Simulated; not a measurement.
Species: Bk. Configuration: [Rn] 5f9 7s2 (the NIST ground configuration).

All-electron calculation, non-relativistic Kohn-Sham, LB94 model potential, spin-polarised, spherical densities, point nucleus; open shells are filled with parallel spins first (spin-orbit coupling, left out, can overturn this in heavy ions); relativity is left out, which matters for an element this heavy. Program: a radial shooting solver on a logarithmic mesh with Libxc functionals.

Energy parts (hartree):
| part | energy |
|---|---|
| kinetic | 29152.3185 |
| electron-nucleus | -69139.8631 |
| Hartree | 11358.8322 |
(The LB94 potential has no energy functional, so no total or exchange-correlation energy is given.)

Orbitals (lengths in bohr, moments of r in powers of bohr; r(max) is where P^2 peaks):
1s up: occ. 1; eigenvalue (hartree) -4129.859; r(max) 0.01035; <r^2> 0.0003239; <r^4> 2.638e-07
1s down: occ. 1; eigenvalue (hartree) -4129.859; r(max) 0.01035; <r^2> 0.0003239; <r^4> 2.638e-07
2s up: occ. 1; eigenvalue (hartree) -724.6710; r(max) 0.05588; <r^2> 0.004951; <r^4> 0.00004088
2s down: occ. 1; eigenvalue (hartree) -724.6725; r(max) 0.05588; <r^2> 0.004951; <r^4> 0.00004088
2p up: occ. 3; eigenvalue (hartree) -702.7362; r(max) 0.04320; <r^2> 0.003627; <r^4> 0.00002523
2p down: occ. 3; eigenvalue (hartree) -702.7373; r(max) 0.04320; <r^2> 0.003627; <r^4> 0.00002523
3s up: occ. 1; eigenvalue (hartree) -186.1126; r(max) 0.1505; <r^2> 0.02956; <r^4> 0.001291
3s down: occ. 1; eigenvalue (hartree) -186.0982; r(max) 0.1505; <r^2> 0.02956; <r^4> 0.001290
3p up: occ. 3; eigenvalue (hartree) -175.1664; r(max) 0.1408; <r^2> 0.02688; <r^4> 0.001112
3p down: occ. 3; eigenvalue (hartree) -175.1543; r(max) 0.1408; <r^2> 0.02688; <r^4> 0.001112
3d up: occ. 5; eigenvalue (hartree) -154.6324; r(max) 0.1094; <r^2> 0.02023; <r^4> 0.0007014
3d down: occ. 5; eigenvalue (hartree) -154.6260; r(max) 0.1094; <r^2> 0.02022; <r^4> 0.0007011
4s up: occ. 1; eigenvalue (hartree) -48.42805; r(max) 0.3265; <r^2> 0.1306; <r^4> 0.02404
4s down: occ. 1; eigenvalue (hartree) -48.42143; r(max) 0.3266; <r^2> 0.1307; <r^4> 0.02406
4p up: occ. 3; eigenvalue (hartree) -43.25710; r(max) 0.3227; <r^2> 0.1303; <r^4> 0.02440
4p down: occ. 3; eigenvalue (hartree) -43.24969; r(max) 0.3227; <r^2> 0.1304; <r^4> 0.02443
4d up: occ. 5; eigenvalue (hartree) -33.57302; r(max) 0.3093; <r^2> 0.1274; <r^4> 0.02457
4d down: occ. 5; eigenvalue (hartree) -33.56302; r(max) 0.3094; <r^2> 0.1275; <r^4> 0.02460
4f up: occ. 7; eigenvalue (hartree) -20.07726; r(max) 0.2589; <r^2> 0.1157; <r^4> 0.02304
4f down: occ. 7; eigenvalue (hartree) -20.06172; r(max) 0.2590; <r^2> 0.1158; <r^4> 0.02307
5s up: occ. 1; eigenvalue (hartree) -10.57288; r(max) 0.6609; <r^2> 0.5387; <r^4> 0.4054
5s down: occ. 1; eigenvalue (hartree) -10.54187; r(max) 0.6603; <r^2> 0.5367; <r^4> 0.4023
5p up: occ. 3; eigenvalue (hartree) -8.51041; r(max) 0.6786; <r^2> 0.5830; <r^4> 0.4834
5p down: occ. 3; eigenvalue (hartree) -8.47488; r(max) 0.6778; <r^2> 0.5804; <r^4> 0.4789
5d up: occ. 5; eigenvalue (hartree) -4.87006; r(max) 0.7220; <r^2> 0.7120; <r^4> 0.7598
5d down: occ. 5; eigenvalue (hartree) -4.82398; r(max) 0.7207; <r^2> 0.7071; <r^4> 0.7490
5f up: occ. 7; eigenvalue (hartree) -0.66284; r(max) 0.8612; <r^2> 1.475; <r^4> 4.410
5f down: occ. 2; eigenvalue (hartree) -0.59544; r(max) 0.8561; <r^2> 1.481; <r^4> 4.580
6s up: occ. 1; eigenvalue (hartree) -1.59801; r(max) 1.419; <r^2> 2.750; <r^4> 10.96
6s down: occ. 1; eigenvalue (hartree) -1.51959; r(max) 1.422; <r^2> 2.801; <r^4> 11.45
6p up: occ. 3; eigenvalue (hartree) -1.02936; r(max) 1.560; <r^2> 3.519; <r^4> 18.58
6p down: occ. 3; eigenvalue (hartree) -0.96124; r(max) 1.572; <r^2> 3.635; <r^4> 20.02
7s up: occ. 1; eigenvalue (hartree) -0.22361; r(max) 3.632; <r^2> 20.92; <r^4> 681.4
7s down: occ. 1; eigenvalue (hartree) -0.21322; r(max) 3.724; <r^2> 22.05; <r^4> 758.8

The highest occupied level is 7s down at -5.802 eV. For comparison, the ionisation energy in NIST's Atomic Spectra Database is 6.198 eV (measured). In exact Kohn-Sham theory the highest level is minus the ionisation energy, but local and semilocal functionals leave it too shallow, through self-interaction and a potential that decays too fast; potentials with the right tail come closer. Spin moment in Bohr magnetons: 5. The density falls to 0.001 e/bohr^3 at r = 5.29 bohr.

Run time: the calculation behind this took 5.6 s on one thread (processor not recorded).
